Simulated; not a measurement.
`CBO[SiH2]C` + `BNC` → `BN(C)[SiH2]C` + `CBO`  (ligand exchange at the Si–O bond)

Calculated with an electronic-structure code (gas phase, PBE0-D4/def2-TZVP geometries, no zero-point term in ΔE). CBS: MP2 limit from def2 TZ/QZ plus the TZ coupled-cluster correction, frozen cores. Functionals use def2-TZVPP. HSE06 is defined as in plane-wave codes. One conformer a species, not always the lowest.

```tsv
level	ΔE (kJ/mol)	difference from CCSD(T)/CBS
B97M-V	54.3	5.0
HSE06-D4	47.9	-1.4
ωB97X-V	51.2	1.9
BLYP	59.9	10.6
SCS-MP2/def2-TZVPP	50.5	1.2
CCSD(T)/def2-TZVPP	48.3	-1.0
HF/def2-QZVPP	69.6	20.3
MP2/def2-QZVPP	47.2	-2.1
HF/CBS(def2)	69.7	20.4
MP2/CBS(def2)	47.3	-2.0
CCSD(T)/CBS	49.3	0
```

Largest T1 diagnostic among the species: 0.012.

Leaving LDA and LC-ωPBE aside and taking each functional with its dispersion term where it has one, the values, not all of them listed here, spread over 15.0 kJ/mol, from revPBE-D4 to BHLYP-D4. LDA lies −4.7 kJ/mol from PBE without D4. At CCSD(T), def2-SVP lies −5.2 kJ/mol from the extrapolated value and def2-TZVPP −1.0 kJ/mol. The D4 term adds −7.0 kJ/mol with B3LYP and −3.8 kJ/mol with PBE0; it sums over pairs of atoms, weighted by their polarisabilities, and B3LYP, whose exchange is more repulsive, gets the larger term.

CCSD(T)/CBS has its own doubt, a few kJ/mol and more with outer-core shells, so smaller differences from it don't rank the levels.

B3LYP here is the variant with VWN-RPA as its local correlation; programs differ in this.

Wall-clock times of runs on species here (8 to 15 atoms): HSE06-D4/def2-TZVPP single point, 1.4 s on 2 threads; PBE0-D4/def2-TZVP vibrational analysis (4 runs), 28 s to 3.5 min each on 2 to 4 threads. They ran on Arm Neoverse V2 or Intel Xeon Platinum 8259CL (where recorded). Some hosts were shared with other jobs. The program was a development build.
